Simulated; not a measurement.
Basis-set series for C₃H₅F₃O (`OC(F)(CF)CF`). The species carries charge 0 and has multiplicity 1. The structure was optimised at the PBE0-D4/def2-TZVP level. It is one conformer, not always the lowest.

```csv
functional,basis,functions,energy (Eh),HOMO (eV),LUMO (eV)
PBE0-D4,def2-TZVPP,287,-491.79211,-9.31,0.84
PBE0-D4,def2-QZVPP,549,-491.81785,-9.37,0.50
ωB97M-V,def2-TZVPP,287,-492.14557,-11.73,2.53
ωB97M-V,def2-QZVPP,549,-492.17018,-11.79,1.81
```

Problem. Give the rows for def2-SVP. (Estimate.)

Solution. The program gave:
```json
{"functional": "PBE0-D4", "basis": "def2-SVP", "functions": "123", "energy (Eh)": "-491.20380", "HOMO (eV)": "-9.12", "LUMO (eV)": "1.55"}
{"functional": "ωB97M-V", "basis": "def2-SVP", "functions": "123", "energy (Eh)": "-491.54156", "HOMO (eV)": "-11.52", "LUMO (eV)": "3.46"}
```

Positive LUMOs are unbound and depend on the basis.

Wall times of runs on this molecule (12 atoms): PBE0-D4/def2-SVP single point, 1.1 s; PBE0-D4/def2-TZVP vibrational analysis, 3.3 min. They ran on 4 threads of Arm Neoverse V2. The hosts were shared with other jobs. The program was a development build.
